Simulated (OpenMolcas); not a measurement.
V2+ (d3) in a complex was computed by CASSCF with the d shell active (OpenMolcas, ANO-RCC-VTZP on the metal). Its lowest spin-free states, and all those of the highest spin:

```csv
2S+1,Degeneracy,E (cm-1)
4,3,0.0
4,3,5289
2,2,9525
4,1,11246
2,3,14268
2,3,14856
4,3,17178
2,1,17888
2,3,18761
2,3,21260
2,3,22312
2,2,22749
```

Problem. Is the site octahedral, tetrahedral or cube-like, axial, or of lower symmetry?

Solution. The states with 2S+1 = 4 have orbital degeneracies 3, 3, 1, 3. Threefold states need a cubic site. For d3 at this spin an octahedron puts the single A2 below the threefold T2 and a tetrahedron or cube puts the threefold T1 below the threefold T2, so the site is a tetrahedron or a cube, which this pattern cannot tell apart. The run had V2+ with 4 ligands (hydrogen cyanide (N-bound)) in tetrahedral coordination (Td) at 2.04 Å. Ligand basis ANO-RCC-VDZP.

An orbital triplet at a regular site is open to Jahn-Teller coupling, which can distort the site and quench the lowest spin-orbit gaps and is left out. Without dynamic correlation the repulsion within the d shell is too large (B by tens of per cent), so at a given field states of lower spin stand too high. Ligand-to-metal charge-transfer states are missing. With no ligand orbital active B as a rule stays too high, so bands that hang on it stand too high and its fall with covalency is understated. No π* orbital is active, which lowers the field, and the bond length is a model value, so 10Dq can be off either way by tens of per cent, and charge-transfer states below the high d-d states are missing. No measured value stands beside these numbers; the geometry is a model, was not optimised and need not be the one that this ion takes.

The OpenMolcas run behind this (13 atoms in its input) took 2 min of wall time on one thread of Arm Neoverse V1. The command was `OMP_NUM_THREADS=1 MOLCAS_MEM=2457 MOLCAS_PROJECT=a pymolcas a.inp > a.log`. The host was shared, so the time is rough.
